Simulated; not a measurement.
One start relaxed at several levels (unnamed code in def2-TZVP; correlated levels with the program's default frozen cores; r2SCANh unrestricted, CAM-B3LYP unrestricted, MP2 restricted, CCSD(T) restricted): [GeH]+, multiplicity 1.

```xyz
2

Ge     0.0757    -0.0527    -0.8092
H     -0.0757     0.0527     0.8092
```
Charge +1, spin multiplicity 1.

MP2 started from a stationary point reached with r2SCANh/def2-TZVP; CCSD(T) started from a stationary point reached with r2SCANh/def2-TZVP. Bonds are judged by distance (1.2 times the sum of covalent radii, 1.32 for bridging hydrogen, 1.5 where pieces are held stiffly; atoms across a flat four-ring of two O, N, S or halogen bridges, and doubly bridged s-block atoms, are not joined).

| level | first stationary point | lowering from it (kcal/mol) | final structure | point group | Ge–H bonds (Å) | lowest mode (cm⁻¹) | rough cost (core-s, shared machine) |
|---|---|---|---|---|---|---|---|
| r2SCANh | minimum | 0.0 | same bonds | C∞v | 1.581 | 2036 | 20 |
| CAM-B3LYP | minimum | 0.0 | same bonds | C∞v | 1.582 | 2043 | 20 |
| MP2 | minimum | 0.0 | same bonds | C∞v | 1.569 | 2111 | 10 (from a pre-relaxed start) |
| CCSD(T) | minimum | 0.0 | same bonds | C∞v | (withheld) | (withheld) | 50 (from a pre-relaxed start) |

Estimate the withheld CCSD(T) entries.


- CCSD(T), Ge–H bonds (Å): 1.579
- CCSD(T), lowest mode (cm⁻¹): 2042

No other multiplicity that converged ends lower.
r2SCANh, CAM-B3LYP: At the end point <S²> = 0.00.
